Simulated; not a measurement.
The numbers below are computed, except where a source is named.
Spin polarisation of the 6d4 shell in Sg. Start: [Rn] 5f14 6d(up 2, down 2) 7s2; electrons of 6d are moved from spin down to spin up, other shells keep equal spins. Level of theory: scalar-relativistic Kohn-Sham, PBE, spin-polarised, spherical densities, point nucleus (a radial shooting solver on a logarithmic mesh with Libxc functionals).

| moment (Bohr magnetons) | E - E(0) (eV) | e(6d up) (eV) | e(6d down) (eV) | 7s down minus up (eV) | 5f down minus up (eV) |
|---|---|---|---|---|---|
| 0 | 0.000 | -3.655 | -3.655 | 0.000 | 0.000 |
| 1 | -0.128 | -3.892 | -3.378 | 0.445 | 0.093 |
| 2 | -0.513 | -4.090 | -3.062 | 0.894 | 0.186 |
| 3 | -1.156 | -4.246 | -2.703 | 1.349 | 0.279 |
| 4 | -2.054 | -4.354 | -2.301 | 1.806 | 0.371 |

At moment 4 the spin-polarisation energy is -2.054 eV and the 6d exchange splitting 2.053 eV, that is 0.513 eV per Bohr magneton; E = -I m^2/4 would give I = 0.514 eV.

Cost: 5 timed runs behind this took 0.55 s of wall time each, on one thread (processor not recorded).
